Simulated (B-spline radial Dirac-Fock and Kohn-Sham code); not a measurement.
**Binding energies of Md⁷⁸⁺**

System: the Md⁷⁸⁺ ion, 1s2 2s2 2p6 3s2 3p6 3d5; nuclear rms radius 5.8921 fm (A = 258).

Input file task.json (cfg lists n, l and occupation; rrms is the nuclear radius in fm):

```json
{"items": [{
  "Z": 101,
  "q": 78,
  "cfg": [[1, 0, 2], [2, 0, 2], [2, 1, 6], [3, 0, 2], [3, 1, 6], [3, 2, 5]],
  "A": 258,
  "rrms": 5.8921,
  "do": ["binding"]
}]}
```

Command: `python xray_run.py task.json out`

Model: Dirac-Fock energy differences between relaxed states, corrected for Breit and QED terms. Program: an atomic code on a B-spline grid. Electron correlation is not included. Energies are counted from the vacuum level.

All terms are in eV, carry their sign (relaxation lowers the binding energy) and add up to the binding energy; ⟨r⟩ is the mean radius of the orbital in the initial state.

```
subshell  −ε (Koopmans)  relaxation    Gaunt  retardation      QED  binding energy  ⟨r⟩ (bohr)
      1s       153152.7      -54.33  -738.34        71.36  -359.70        152071.6       0.012
      2s        34918.1      -15.86   -95.55         7.60   -64.39         34749.9       0.048
   2p1/2        34016.5      -20.71  -155.97        12.14    -8.79         33843.1       0.039
   2p3/2        27786.3      -14.82   -92.09        22.73    -9.57         27692.5       0.050
      3s        13226.8       -2.31   -23.46         2.32   -16.39         13187.0       0.123
   3p1/2        12843.4       -3.01   -37.06         2.87    -2.98         12803.3       0.114
   3p3/2        11231.3       -2.00   -22.30         6.04    -3.19         11209.8       0.132
      3d        10556.0       -2.74   -13.51         2.30     0.18         10542.2       0.118
```

For the deepest level, K (1s), the Breit terms make up -0.439 % of the binding energy, QED -0.237 % and orbital relaxation -0.036 %.

Going to the tabulated ground configuration of the next ion removes an electron from M4,5 (3d), computed at 10542.2 eV. NIST lists 10410 ± 120 eV as the ionisation energy of this species (theoretical), -132.19 eV from the computed value. Where a p, d or f shell is open in either ion the computed value averages over both j values and all terms, while the table refers to the lowest levels; that difference holds spin-orbit splitting (largest in heavy or highly charged ions), term energies where several electrons share open shells, and correlation, and it can reach 10 % or more.
